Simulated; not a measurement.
Basis-set extrapolation for C₂H₈BNS (`CBSCN`) (PBE0-D4/def2-TZVP geometry, frozen core). Multiplicity 1, RHF reference.

```csv
,def2-TZVPP,def2-QZVPP
HF,-557.155470,-557.174239
MP2 correlation,-0.846422,-0.906009
CCSD(T) correlation,-0.939012,not run
```

Energies in hartree. Use E(X) = E(∞) + A·exp(−7.88·√X) for Hartree–Fock and E(X) = E(∞) + B·X^(−2.97) for correlation, with X = 3 and 4, and add CCSD(T) minus MP2 of the smaller set to the MP2 limit.

What is the CCSD(T) energy at the basis-set limit?

HF limit: -557.174239 + (-0.018769) × 0.13774 = -557.17682. MP2 limit: -0.906009 + (-0.059587) × 0.74074 = -0.95015. Higher-order term: -0.939012 − (-0.846422) = -0.09259. Total: -558.21956 hartree, 328.4 kJ/mol below CCSD(T)/def2-TZVPP.

Wall times of runs on this molecule (13 atoms): PBE0-D4/def2-TZVPP single point, 2.5 s; CCSD(T)/def2-TZVPP single point, 2.8 min. They ran on 4 threads of Arm Neoverse V2. The hosts were shared with other jobs. The program was a development build.
